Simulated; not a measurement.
Reactions of `CC(C)(C)c1cccnc1`.

Program: an electronic-structure code. Geometries: PBE0-D4/def2-TZVP. ΔE: electronic, gas phase. CCSD(T)/CBS is the MP2 limit (def2-TZVPP, def2-QZVPP) plus CCSD(T) − MP2 in def2-TZVPP, frozen cores. This one scheme is used for every species, atoms too. DFT in def2-TZVPP. B3LYP here is the variant with VWN-RPA as its local correlation; programs differ in this. No spin–orbit coupling; open shells (•) take unrestricted orbitals. Spin–orbit coupling would lower the free atoms: a little for C. For Br outer-core shells are correlated without core-valence functions, so the limit isn't a true one: a few kJ/mol of doubt a bond, and 10 to 20 or more in all where bonds break to atoms. Scalar relativity is left out up to krypton. One conformer a species, not always the lowest.

```
                                                   reaction  MP2/CBS(def2) (kJ/mol)  B3LYP-D4 (kJ/mol)  CCSD(T)/CBS(def2) (kJ/mol)
                     `CC(C)(C)c1cccnc1` → 9 C• + 13 H• + N•                   10323              10152                       10108
            `CC(C)(C)c1cccnc1` + H₂ → `c1ccncc1` + `CC(C)C`                     -33                -55                         -46
       `CC(C)(C)c1cccnc1` + HBr → `CC(C)(C)Br` + `c1ccncc1`                       4                 -2                           1
          `CC(C)(C)c1cccnc1` + NH₃ → `Nc1cccnc1` + `CC(C)C`                      31                  6                          24
`CC(C)(C)c1cccnc1` + `O=CO` → `CC(C)(C)C(=O)O` + `c1ccncc1`                     -14                -23                         -23
                `CC(C)(C)c1cccnc1` → `c1ccncc1` + `C=C(C)C`                     119                 83                         101
```

Largest T1 diagnostic: 0.016, for `O=CO`.

Wall times of runs on species here (2 to 23 atoms): PBE0-D4/def2-TZVPP single point (11 runs), 0.05 to 13 s each on 2 to 4 threads, plus one NVIDIA H100 GPU for 4 of the runs; PBE0-D4/def2-TZVP vibrational analysis (9 runs), 0.15 s to 4.3 min each on 2 to 4 threads, plus one NVIDIA H100 GPU for 2 of the runs. They ran on various AMD EPYC, Arm Neoverse and Intel Xeon processors (where recorded). Some hosts and some GPUs were shared with other jobs. The program was a development build.
